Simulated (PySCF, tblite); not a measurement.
Species: C5H10AsSi (doublet state).
Cartesian coordinates in Å at the GFN2-xTB level; atoms count from 1:
```
atom  x, y, z in Å
C1     3.0985    0.2636   -0.0946
C2     2.0447   -0.4878   -0.0979
C3     0.7056   -0.5658    0.3435
C4    -0.3141   -0.6502   -0.7955
C5    -1.7373   -0.7256   -0.2613
Si6   -1.9908    0.7306    0.9534
As7    0.2096    1.0985    1.5831
H8     4.0212   -0.0105   -0.5821
H9     3.1100    1.2372    0.4132
H10    0.5699   -1.4192    1.0233
H11   -0.2029    0.2299   -1.4378
H12   -0.0891   -1.5306   -1.4064
H13   -2.4460   -0.7126   -1.0884
H14   -1.8764   -1.6749    0.2608
H15   -2.8721    0.3051    2.0510
H16   -2.6492    1.8434    0.2513
H17    0.4114    2.0810    0.4545
```

Jobs on this species (17 atoms, 87 electrons) with PySCF (density fitting) and tblite. Hardware of each: one thread of an Arm Neoverse V2, no GPU (shared host). The host was shared with other jobs, so the times are rough.

```tsv
level and settings	work	basis functions	SCF cycles	wall time
UKS B3LYP, def2-TZVP with a decontracted core on As, pcH-1 on C H Si, non-relativistic, mean-field spin-orbit, GIAO	unrestricted SCF, g, hyperfine, density and orbital grids written	346	?	?
GFN2-xTB	L-BFGS relaxation	–	–	–
GFN2-xTB	Hessian by finite differences	–	–	–
```

Q: Fill in the missing figures.

A: 
- UKS B3LYP, def2-TZVP with a decontracted core on As, pcH-1 on C H Si, non-relativistic, mean-field spin-orbit, GIAO; unrestricted SCF, g, hyperfine, density and orbital grids written: 4.1 min, 15 SCF cycles
